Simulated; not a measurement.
Consider the ligand exchange at a Ga–O bond: `CC[O][Ga]([CH3])[F]` + HI → `[CH3][Ga]([F])[I]` + `CCO`.

Program: an electronic-structure code. Geometries: PBE0-D4/def2-TZVP. ΔE: electronic, gas phase. CCSD(T)/CBS adds triple-zeta CCSD(T) − MP2 to the extrapolated MP2 energy (def2 sets, frozen cores). def2 core potentials past Kr. For Ga, I outer-core shells are correlated without core-valence functions, which leaves a few kJ/mol of doubt a bond. Scalar relativity is left out up to krypton. Each species was taken in one conformer, which may not be the lowest.

`CC[O][Ga]([CH3])[F]`:

Z-matrix (Å, degrees):
```
C
C 1 1.512
H 1 1.094 2 110.6
H 1 1.093 2 110.7 3 119.4
H 1 1.092 2 110.5 3 -120.5
O 2 1.413 1 112.0 3 64.8
H 2 1.096 1 110.0 3 -176.7
H 2 1.097 1 109.6 3 -59.0
Ga 6 1.772 2 123.1 1 -77.9
C 9 1.937 6 126.2 2 177.1
F 9 1.765 6 112.3 2 -3.9
H 10 1.091 9 109.7 6 -120.2
H 10 1.089 9 110.5 6 0.5
H 10 1.091 9 109.7 6 121.2
```

HI:

Cartesian coordinates in Å:
```
I -0.083 -0.702 -0.385
H 0.083 0.702 0.385
```

`[CH3][Ga]([F])[I]`:

Z-matrix (Å, degrees):
```
C
Ga 1 1.945
H 1 1.091 2 109.6
H 1 1.091 2 109.4 3 118.5
H 1 1.090 2 110.0 3 -121.0
F 2 1.754 1 120.2 3 125.1
I 2 2.475 1 127.0 3 -55.0
```

`CCO`:

Cartesian coordinates in Å:
```
C 0.363 -0.764 -0.345
C -0.571 0.351 0.074
O -0.053 1.133 1.131
H -0.091 -1.377 -1.128
H 0.600 -1.407 0.505
H 1.301 -0.363 -0.741
H -1.509 -0.063 0.451
H -0.821 0.981 -0.791
H 0.783 1.509 0.844
```

```json
{"level": "HF/def2-TZVPP", "ΔE (kcal/mol)": "-19.4"}
{"level": "CCSD/def2-TZVPP", "ΔE (kcal/mol)": "-15.2"}
```

Task: What does CCSD(T)/CBS give? (An estimate is asked.)

Result: the program gave: -16.5 kcal/mol. The listed levels differ from it by -2.9, 1.3 kcal/mol.

Largest T1 diagnostic among the species: 0.013.

In def2-TZVPP, CCSD(T) changes the Hartree–Fock value by +4.6 kcal/mol (the triples alone add +0.4 kcal/mol) and MP2 changes it by +3.3 kcal/mol. From PBE to PBE0 (25 % exact exchange), in def2-TZVPP and without D4, ΔE moves by −1.3 kcal/mol.

CCSD(T)/CBS has its own doubt, a few kJ/mol and more with outer-core shells, so smaller differences from it don't rank the levels.

Wall times of runs on species here (2 to 14 atoms): PBE0-D4/def2-TZVPP single point (4 runs), 0.35 to 2.5 s each on 2 to 4 threads, plus one NVIDIA H100 GPU for one of the runs; PBE0-D4/def2-TZVP relaxation (4 runs), 2 to 49 s each on 2 to 4 threads, plus one NVIDIA H100 GPU for one of the runs; CCSD(T)/def2-TZVPP single point (4 runs), 0.8 to 89 s each on 2 to 4 threads, plus one NVIDIA H100 GPU for one of the runs; PBE0-D4/def2-TZVP vibrational analysis (3 runs), 3.6 to 82 s each on 2 to 4 threads. They ran on AMD EPYC 7B13 or AMD EPYC 7R13 (where recorded). Some hosts and some GPUs were shared, so the times are rough. The program was a development build.
